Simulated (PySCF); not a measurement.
Order these species by their calculated properties.

Species are written as SMILES; each is one conformer at its optimised geometry, gas phase (atoms past krypton carry core potentials, spin–orbit coupling is left out); the electronic structure was computed with PySCF and density fitting.

Dipoles, sizes and rotational constants follow the conformer. The torsions of the flexible species, by atom-mapped SMILES:
- `[CH3:1][S:2][SiH2:3]/[CH:4]=[C:5](\[SiH3:6])[C:7]#[N:8]`: C1–S2–Si3–C4 178°, S2–Si3–C4–C5 178°
- `[CH3:1][O:2][Ga:3]([O:4][CH3:5])[O:6][CH3:7]`: C1–O2–Ga3–O4 180°, O2–Ga3–O4–C5 0°, O2–Ga3–O6–C7 179°
- `[SiH3:1][P:2]([SiH3:3])[SiH2:4][CH2:5][Cl:6]`: Si1–P2–Si4–C5 -78°, P2–Si4–C5–Cl6 62°

(1) Rank by lowest singlet excitation, highest first (TDDFT B3LYP/def2-SVPD at PBE0-D3(BJ)/def2-SVP geometries).
A. `[NH3+][AlH2-][F]`
B. `ClC1C=C1`
C. `C[O][Ga]([O]C)[O]C`
D. `N#C/C(=C/[SiH2]SC)[SiH3]`

(2) Rank by electronic spatial extent ⟨r²⟩ about the centre of nuclear charge, highest first (B3LYP/def2-SVPD at PBE0-D3(BJ)/def2-SVP geometries).
A. `ClC1C=C1`
B. `CS[SiH2]/C=C(\[SiH3])C#N`
C. `[SiH3]P([SiH3])[SiH2]CCl`
D. `B(=S)Cl`
E. `[NH3+][AlH2-][F]`
F. `C[O][Ga]([O]C)[O]C`

(3) Give the two extremes of that set in Å².

(4) Rank by dipole moment, highest first (B3LYP/def2-SVPD at PBE0-D3(BJ)/def2-SVP geometries).
A. `[SiH3]P([SiH3])[SiH2]CCl`
B. `B(Cl)=S`
C. `[F][AlH2-][NH3+]`
D. `C1C(Cl)C=1`

(5) Rank by smallest rotational constant, lowest first (PBE0-D3(BJ)/def2-SVP).
A. `CS[SiH2]/C=C(\[SiH3])C#N`
B. `C[O][Ga]([O]C)[O]C`
C. `[F][Ru-4]([F])([F])([F])([F])[F]`
D. `S=BCl`
E. `[SiH3]P([SiH3])[SiH2]CCl`

(6) By how much do the two ends of that ranking differ?

(7) Rank by static isotropic polarisability, lowest first (B3LYP/def2-SVPD at PBE0-D3(BJ)/def2-SVP geometries).
A. `C1=CC1Cl`
B. `[NH3+][AlH2-][F]`
C. `[SiH3]P([SiH3])[SiH2]CCl`
D. `[O]([Ga]([O]C)[O]C)C`
E. `CS[SiH2]/C=C(\[SiH3])C#N`

(8) By how much do the two ends of that ranking differ?

(9) Rank by vertical ionisation energy, lowest first (ΔSCF B3LYP/def2-SVPD at PBE0-D3(BJ)/def2-SVP geometries).
A. `ClC1C=C1`
B. `S=BCl`
C. `[NH3+][AlH2-][F]`
D. `C[O][Ga]([O]C)[O]C`

(10) Give the two extremes of that set in kJ/mol.

## Answers

(1) A (5.75 eV), B (5.64 eV), C (5.31 eV), D (3.85 eV).

(2) B (2565 bohr²), C (1928 bohr²), F (1246 bohr²), D (390 bohr²), A (346 bohr²), E (287 bohr²).

(3) `[NH3+][AlH2-][F]`: 80 Å²; `CS[SiH2]/C=C(\[SiH3])C#N`: 718 Å².

(4) C (5.69 D), D (2.75 D), B (1.64 D), A (1.44 D).

(5) A (0.414 GHz), E (0.593 GHz), B (0.955 GHz), C (1.316 GHz), D (2.777 GHz).

(6) By 2.363 GHz, between `S=BCl` and `CS[SiH2]/C=C(\[SiH3])C#N`.

(7) B (40.9 au), A (48.2 au), D (77.3 au), E (135.1 au), C (140.5 au).

(8) By 99.6 au, between `[SiH3]P([SiH3])[SiH2]CCl` and `[NH3+][AlH2-][F]`.

(9) D (9.63 eV), C (10.07 eV), A (10.29 eV), B (10.68 eV).

(10) `C[O][Ga]([O]C)[O]C`: 929 kJ/mol; `S=BCl`: 1031 kJ/mol.

Wall-clock times with 3 to 17 atoms in the input: TDDFT B3LYP/def2-SVPD (6 runs), 5.4 s to 3.7 min each; PBE0-D3(BJ)/def2-SVP geometry optimisation (5 runs), 2.8 s to 2.1 min each. They ran on one thread of Arm Neoverse V1 (where recorded). Each time covers all that its run computed. Some hosts were shared, so the times are rough.
